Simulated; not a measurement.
The numbers below are computed, except where a source is named.
Polarisability of the tantalum ion Ta2+, [Xe] 4f14 5d3, at imaginary frequency. Level of theory: scalar-relativistic Kohn-Sham, LDA (Slater exchange, Perdew-Wang correlation), spin-polarised, spherical densities, finite nucleus; open shells are filled with parallel spins first (spin-orbit coupling, left out, can overturn this in heavy ions); Fermi nuclear charge, rms radius 5.3507 fm (a radial shooting solver on a logarithmic mesh with Libxc functionals). Response by self-consistent Sternheimer equations with the Hartree and adiabatic LDA kernel, the relativistic mass of each level held fixed and spin-orbit coupling left out.

w (hartree)  alpha1(iw) (bohr^3)
0.00266                    14.80
0.0143                     14.78
0.0360                     14.63
0.0697                     14.18
0.118                      13.23
0.186                      11.71
0.280                      9.852
0.413                      7.958
0.605                      6.175
0.892                      4.543
1.35                       3.092
2.12                       1.872
3.59                      0.9565
6.94                      0.3831
17.5                     0.09608

Static values: alpha1 = 14.81 bohr^3 (2.194 angstrom^3; uncoupled 20.94). C6 = 84.88, triple-dipole C9 = 798.1 atomic units. One-pole (London) frequency 4 C6 / (3 alpha1^2) = 0.516 hartree, against 0.712 for minus the highest occupied eigenvalue.

Timing: the calculation behind this took 2.7 s (wall time) on one thread (processor not recorded).
